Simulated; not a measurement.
Cn I, 112 electrons, occupied as [Rn] 5f14 6d10 7s2 (a chosen configuration; the ground configuration is not known).

Method: scalar-relativistic Kohn-Sham, exchange-only r2SCAN, spin-polarised, spherical densities, finite nucleus; meta-GGA in the generalised Kohn-Sham scheme; Fermi nuclear charge, rms radius 6.07 fm (estimated from 0.836 A^(1/3) + 0.57 fm); computed with a radial shooting solver on a logarithmic mesh with Libxc functionals.

Energy parts (hartree):
| part | energy |
|---|---|
| total | -46907.7597 |
| kinetic | 62086.2116 |
| electron-nucleus | -125037.7642 |
| Hartree | 16718.3454 |
| exchange | -674.5525 |

Orbitals (lengths in bohr, moments of r in powers of bohr; <r^-3> diverges for s and p1/2; r(90%) holds 90 % of the orbital's charge):
orbital  occ.  eigenvalue (hartree)  <r^-3>  r(90%)       <r>      <r^2>
1s          2             -7068.308       -  0.0187  0.009808  0.0001406
2s          2             -1440.381       -  0.0652   0.04118   0.002043
2p          6             -1082.121  116200  0.0685   0.04155   0.002131
3s          2             -386.5179       -   0.159    0.1075    0.01330
3p          6             -290.7402   30640   0.176    0.1172    0.01600
3d         10             -232.4046    2680   0.167    0.1083    0.01370
4s          2             -110.5135       -   0.328    0.2294    0.05943
4p          6             -79.46777    8912   0.371    0.2574    0.07524
4d         10             -57.17181   735.7   0.391    0.2661    0.08131
4f         14             -36.49821   172.1   0.384    0.2528    0.07365
5s          2             -28.49747       -   0.639    0.4549     0.2312
5p          6             -18.26160    2506   0.743    0.5254     0.3094
5d         10             -10.13021   184.0   0.852    0.5922     0.3970
6s          2              -5.01242       -    1.31    0.9324     0.9696
5f         14              -2.66110   31.43    1.07    0.7094     0.5857
6p          6              -2.26564   491.7    1.68     1.173      1.542
7s          2              -0.31716       -    3.64     2.460      6.897
6d         10              -0.27014   19.49    2.69     1.751      3.612

The highest occupied level is 6d at -7.351 eV. Summed over all electrons, <r^2> = 78.28 bohr^2, which gives a Langevin (diamagnetic) susceptibility term of -62 x 10^-6 cm^3/mol. The electron density at the nucleus is 4.052e+07 e/bohr^3 (large components only). The density falls to 0.001 e/bohr^3 at r = 4.30 bohr.

The calculation behind this took 0.33 s of wall time on one thread (processor not recorded).
